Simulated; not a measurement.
Reactions of `CCS[SiH2]Cl`.

Computed with an electronic-structure code on PBE0-D4/def2-TZVP structures; ΔE is electronic, products minus reactants. CCSD(T)/CBS adds triple-zeta CCSD(T) − MP2 to the extrapolated MP2 energy (def2 sets, frozen cores). This one scheme is used for every species. DFT in def2-TZVPP. For Ga outer-core shells are correlated without core-valence functions, which leaves a few kJ/mol of doubt a bond. Scalar relativity is left out up to krypton. One conformer a species, not always the lowest.

```
                                                          reaction  CCSD(T)/CBS(def2) (kJ/mol)
           `CCS[SiH2]Cl` + `O[SiH2]S` → `O[SiH2]S[SiH2]Cl` + `CCS`                          -5
                 `CCS[SiH2]Cl` + `N=CO` → `O/C=N/[SiH2]Cl` + `CCS`                           0
`CCS[SiH2]Cl` + `[BH2][GaH][OH]` → `[BH2][GaH][O]CC` + `S[SiH2]Cl`                          37
           `CCS[SiH2]Cl` + `O[SiH2]F` → `F[SiH2]O[SiH2]Cl` + `CCS`                           ?
       `CCS[SiH2]Cl` + `CN[SiH2]O` → `CN([SiH2]O)[SiH2]Cl` + `CCS`                           ?
                        `CCS[SiH2]Cl` + HCl → `CCCl` + `S[SiH2]Cl`                          12
                   `CCS[SiH2]Cl` + ethanol → `OCC[SiH2]Cl` + `CCS`                          65
         `CCS[SiH2]Cl` + `BN[SiH3]` → `BN([SiH3])[SiH2]Cl` + `CCS`                          10
```

Question: Fill in the missing values. (An estimate is asked.)

Answer: Computed: `CCS[SiH2]Cl` + `O[SiH2]F` → `F[SiH2]O[SiH2]Cl` + `CCS`: -54.1 kJ/mol; `CCS[SiH2]Cl` + `CN[SiH2]O` → `CN([SiH2]O)[SiH2]Cl` + `CCS`: -3.2 kJ/mol.

Largest T1 diagnostic: 0.015, for `[BH2][GaH][OH]`.

Wall times of runs on species here (2 to 14 atoms): PBE0-D4/def2-TZVPP single point (19 runs), 0.2 to 6.5 s each on 2 to 4 threads, plus one NVIDIA H100 GPU for 2 of the runs; PBE0-D4/def2-TZVP vibrational analysis (14 runs), 1.5 s to 3.6 min each on 2 to 4 threads. They ran on various AMD EPYC, Arm Neoverse and Intel Xeon processors (where recorded). Some hosts and some GPUs were shared with other jobs. The program was a development build.
